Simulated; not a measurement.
The gradient vanishes at this geometry of SiCl(OH) (point group Cs).

```xyz
4

Si    -1.0853     0.0000     0.2583
Cl     0.3653     0.0000     1.8182
O     -0.1243     0.0000    -1.0931
H      0.8443     0.0000    -0.9834
```
Charge 0, spin multiplicity 1.

Q: A frequency calculation with PBE-D3(BJ)/def2-TZVP, restricted as run follows. What does it show?

A: Minimum. Vibrational wavenumbers (cm⁻¹): 245, 459, 503, 748, 860, 3679. The finite-difference Hessian keeps the D3 coordination weights fixed.
